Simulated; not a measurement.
## Redistribution: CHBr3 + C2H3F2I → CHBr2I + C2H3BrF2

Species: CHBr3 (bromoform) `BrC(Br)Br`, singlet; C2H3F2I `FCC(F)I`, singlet; CHBr2I (dibromoiodomethane) `BrC(Br)I`, singlet; C2H3BrF2 `FCC(F)Br`, singlet. The partners trade Br for I; both sit on C, so the bond types are kept.

Shapes, held fixed at every level: PBE0-D4/def2-TZVP. Flexible molecules stand in one conformer, not always the lowest. Programs: an electronic-structure code. Electronic energies: no zero-point or thermal term.

```
               level                    kind  ΔE (kJ/mol)  less CCSD(T)/def2-TZVPP core time (sum over the molecules)
       HF/def2-TZVPP            Hartree–Fock         -3.9                     -2.8                                  –
   PBE-D4/def2-TZVPP                     GGA         +2.6                     +3.7                               31 s
r2SCAN-D4/def2-TZVPP                meta-GGA         +1.9                     +3.0                               61 s
 B3LYP-D4/def2-TZVPP           global hybrid         +0.1                     +1.2                               62 s
  PBE0-D4/def2-TZVPP           global hybrid         +0.5                     +1.6                               40 s
  wB97X-V/def2-TZVPP  range-separated hybrid         -0.8                     +0.3                            1.7 min
     CCSD/def2-TZVPP   coupled cluster or CI         -1.7                     -0.6                                  –
  CCSD(T)/def2-TZVPP   coupled cluster or CI         -1.1                      0.0                             26 min
```

The highest level, CCSD(T)/def2-TZVPP, gives ΔE = -1.1 kJ/mol; the levels span -3.9 to +2.6. That is about zero within the method's error. They disagree on the sign: 4 of 8 are positive. The column of differences is taken from that level and isn't an error. No measured value is set beside it here. For atoms past krypton def2 sets carry core potentials with scalar relativity. Relativity is left out for Br. Outer-core shells of Br, I are correlated in most correlated rows, in sets that cover them unevenly. Core time is wall time times threads, on shared x86 and Arm servers, and rough.

Wall times with 5 to 8 atoms in the input: PBE-D4/def2-TZVPP single point (4 runs), 1.6 to 2.5 s each; PBE0-D4/def2-TZVPP single point (4 runs), 2 to 3.6 s each; B3LYP-D4/def2-TZVPP single point (4 runs), 3 to 5.5 s each; r2SCAN-D4/def2-TZVPP single point (4 runs), 2.9 to 5.5 s each; wB97X-V/def2-TZVPP single point (4 runs), 4.3 to 9 s each; PBE0-D4/def2-TZVP vibrational analysis (3 runs), 51 s to 1.9 min each; CCSD(T)/def2-TZVPP single point (4 runs), 37 s to 2.4 min each. They ran on 4 threads of various AMD EPYC and Arm Neoverse processors. Each time covers all that its run computed. The hosts were shared, and the program was a development build.
